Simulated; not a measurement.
A geometry optimisation was started from the structure below. C2H8Al2 (intended: SMILES [CH3][AlH][CH2][AlH2]), force-field geometry of the drawing.

```xyz
12

C     -1.6657     1.2046     0.3050
Al    -1.0311    -0.6631     0.0380
C      0.8631    -1.1277     0.4324
Al     2.0578    -0.0164    -0.7076
H     -2.7389     1.2734     0.0332
H     -1.0753     1.8891    -0.3381
H     -1.5328     1.4900     1.3687
H     -2.0348    -1.7819    -0.4997
H      1.0355    -2.2020     0.2161
H      1.0781    -0.9246     1.5015
H      3.0540    -0.7171    -1.7399
H      1.9901     1.5759    -0.6097
```
Charge 0, spin multiplicity 1.

Problem. What does the optimisation end at, by PBE0/def2-TZVP, restricted?

Solution. After 63 energy evaluations the energy has fallen by 3.62 kcal/mol and the intended bonds are there. The end point (C1): minimum.

Final geometry:
Distances (Å): C1–Al2 1.954, C1–H5 1.095, C1–H6 1.093, C1–H7 1.096, Al2–C3 1.944, Al2–H8 1.594, C3–Al4 1.933, C3–H9 1.097, C3–H10 1.098, Al4–H11 1.590, Al4–H12 1.591; angles (°): Al2–C1–H5 111.1, Al2–C1–H6 113.4, Al2–C1–H7 110.4, H5–C1–H6 108.1, H5–C1–H7 106.1, H6–C1–H7 107.5, C1–Al2–C3 121.9, C1–Al2–H8 119.5, C3–Al2–H8 118.5, Al2–C3–Al4 118.5, Al2–C3–H9 106.7, Al2–C3–H10 106.9, Al4–C3–H9 107.4, Al4–C3–H10 107.2, H9–C3–H10 110.0, C3–Al4–H11 120.6, C3–Al4–H12 120.0, H11–Al4–H12 119.4.

Bonds are judged by distance (1.2 times the sum of covalent radii, 1.32 for bridging hydrogen, 1.5 where pieces are held stiffly; atoms across a flat four-ring of two O, N, S or halogen bridges, and doubly bridged s-block atoms, are not joined).

The first relaxation and Hessian took very roughly 17 core-minutes.
